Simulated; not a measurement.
Results of a calculation; reference values are marked as such.
Fractional charge and spin in the 6d shell of hassium: the spin-up occupation runs from 1 to 2 and the spin-down occupation from 1 to 2; the fullest corner is Hs3+, [Rn] 5f14 7s(up 0.5, down 0.5) 6d(up 2, down 2). Level of theory: scalar-relativistic Kohn-Sham, r2SCAN, spin-polarised, spherical densities, finite nucleus; meta-GGA in the generalised Kohn-Sham scheme; Fermi nuclear charge, rms radius of each element as measured or else 0.836 A^(1/3) + 0.57 fm (a radial shooting solver on a logarithmic mesh with Libxc functionals). Energy (eV) above the fullest corner. The planes named below are the two flat planes that join the four corners, with an edge along up + down = one added electron.

| down \ up | 1 | 1.25 | 1.5 | 1.75 | 2 |
|---|---|---|---|---|---|
| 1 | 92.002 | 77.794 | 64.343 | 51.640 | 39.677 |
| 1.25 | 77.794 | 64.410 | 51.771 | 39.870 | 28.698 |
| 1.5 | 64.343 | 51.771 | 39.934 | 28.824 | 18.432 |
| 1.75 | 51.640 | 39.870 | 28.824 | 18.493 | 8.869 |
| 2 | 39.677 | 28.698 | 18.432 | 8.869 | 0.000 |

Corners above the fullest one (they belong to Hs4+ and the next ion): (up 2, down 1) 39.677 eV, (up 1, down 2) 39.677 eV, (up 1, down 1) 92.002 eV. With half an added electron in each spin the energy lies 0.256 eV from the planes, and with half an added electron in spin up alone -1.497 eV. The planes are only a guide here: the flat-plane condition holds for ground states with one frontier orbital, while this shell lies below other occupied shells, so the corners above the fullest one are inner-hole states and not the ground states of those ions.

Time and hardware: 15 timed runs behind this took 0.31 to 0.36 s of wall time each (median 0.31 s), on one thread (processor not recorded).
